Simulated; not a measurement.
`CCOB(C)Cl` + `C=C` → `C=CB(C)Cl` + `CCO`  (formal exchange of groups at a B–O bond)

Program: an electronic-structure code. Geometries: PBE0-D4/def2-TZVP. ΔE: electronic, gas phase. CCSD(T)/CBS is the MP2 limit (def2-TZVPP, def2-QZVPP) plus CCSD(T) − MP2 in def2-TZVPP, frozen cores. This one scheme is used for every species. Functionals use def2-TZVPP. B3LYP here is the variant with VWN-RPA as its local correlation; programs differ in this. One conformer a species, not always the lowest.

```
             level  ΔE (kcal/mol)  difference from CCSD(T)/CBS
         r2SCAN-D4           30.0                          0.1
          B3LYP-D4           30.4                          0.5
           ωB97M-V           30.3                          0.4
              PBE0           28.4                         -1.5
             B3LYP           30.0                          0.1
     HF/def2-TZVPP           30.9                          1.0
CCSD(T)/def2-TZVPP           30.3                          0.4
    MP2/def2-QZVPP           29.8                         -0.1
SCS-MP2/def2-QZVPP           30.0                          0.1
    CCSD/CBS(def2)           30.0                          0.1
       CCSD(T)/CBS           29.9                            0
```

Largest T1 diagnostic among the species: 0.011.

CCSD(T)/CBS has its own doubt, a few kJ/mol and more with outer-core shells, so smaller differences from it don't rank the levels.

Wall times of runs on species here (6 to 14 atoms): PBE0-D4/def2-TZVPP single point (4 runs), 0.5 to 3.7 s each on 2 to 4 threads, plus one NVIDIA H100 GPU for one of the runs; PBE0-D4/def2-TZVP vibrational analysis (3 runs), 12 s to 2 min each on 2 to 4 threads. They ran on AMD EPYC 7R13 or Arm Neoverse V2 (where recorded). Some hosts and some GPUs were shared, so the times are rough. The program was a development build.
